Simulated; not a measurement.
Calculated with an electronic-structure code (gas phase, PBE0-D4/def2-TZVP geometries, no zero-point term in ΔE). CBS: MP2 limit from def2 TZ/QZ plus the TZ coupled-cluster correction, frozen cores. This one scheme is used for every species. DFT in def2-TZVPP. B3LYP here is the variant with VWN-RPA as its local correlation; programs differ in this. For Ge outer-core shells are correlated without core-valence functions, which leaves a few kJ/mol of doubt a bond. Scalar relativity is left out up to krypton. Each species was taken in one conformer, which may not be the lowest.

`FC[CH](Cl)[GeH3]` + `CO[SiH2]N` → `CO[SiH2][NH][GeH3]` + `FCCCl`  (ligand exchange at a Ge–C bond)

```tsv
level	ΔE (kJ/mol)
ωB97M-V	-26.8
B3LYP	-31.4
```

(1) What does CCSD(T)/CBS give? (Best estimate.)

Largest T1 diagnostic among the species: 0.011.

Answers

(1) Computed: -26.6 kJ/mol. The listed levels differ from it by -0.2, -4.8 kJ/mol.

In def2-TZVPP, CCSD(T) changes the Hartree–Fock value by +18.7 kJ/mol (the triples alone add +2.3 kJ/mol) and MP2 changes it by +20.9 kJ/mol. From PBE to PBE0 (25 % exact exchange), in def2-TZVPP and without D4, ΔE moves by −4.5 kJ/mol.

CCSD(T)/CBS has its own doubt, a few kJ/mol and more with outer-core shells, so smaller differences from it don't rank the levels.

Wall-clock times of runs on species here (8 to 14 atoms): PBE0-D4/def2-TZVPP single point (4 runs), 2.1 to 15 s each on 2 threads, plus one NVIDIA H100 GPU for one of the runs; PBE0-D4/def2-TZVP relaxation (4 runs), 15 s to 2.6 min each on 2 threads, plus one NVIDIA H100 GPU for 3 of the runs. The processor was AMD EPYC 7R13. The hosts and some GPUs were shared, so the times are rough. The program was a development build.
